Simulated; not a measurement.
Species: Md2+. Configuration: [Rn] 5f13. All-electron calculation, scalar-relativistic Kohn-Sham, PBE, spin-polarised, spherical densities, finite nucleus; open shells are filled with parallel spins first (spin-orbit coupling, left out, can overturn this in heavy ions); Fermi nuclear charge, rms radius 5.89 fm (estimated from 0.836 A^(1/3) + 0.57 fm); hard spherical wall at 4 bohr. Program: a radial shooting solver on a logarithmic mesh with Libxc functionals.

Local quantities along the radius. ELF = 1/(1 + alpha^2) is the electron localisation function; alpha = (tau - tau_W)/tau_unif compares the Pauli kinetic energy density with that of the uniform gas (summed over spins). tau is taken from the large components.

```
   r/bohr * ELF (the largest magnitude, 1, reaches the edge; | marks zero)
0.0005747 |                                                      *
0.0007665 |                                                      *
 0.001014 |                                                      *
 0.001353 |                                                      *
 0.001804 |                                                      *
 0.002387 |                                                      *
 0.003184 |                                                      *
 0.004246 |                                                      *
 0.005618 |                                                     *
 0.007494 |                                                 *
 0.009995 |                                       *
  0.01322 |                       *
  0.01764 |                  *
  0.02352 |                            *
  0.03113 |                                       *
  0.04151 |                                      *
  0.05537 |                       *
  0.07326 |                    *
  0.09771 |                                   *
   0.1303 |                                 *
   0.1724 |                 *
     0.23 |                                *
   0.3068 |                                     *
   0.4091 |                 *
   0.5413 |                          *
    0.722 |                                 *
    0.963 |                        *
    1.274 |                          *
    1.699 |                           *
    2.267 |              *
    2.999 | *
```

On this mesh the ELF has minima near r = 0.018, 0.064, 0.17, 0.47, 1.1 bohr, which separate the shells, and maxima near 0.036 (0.75), 0.11 (0.70), 0.27 (0.71), 0.63 (0.63), 1.5 (0.53).

The run behind this needed 0.37 s of wall time on one thread (processor not recorded).
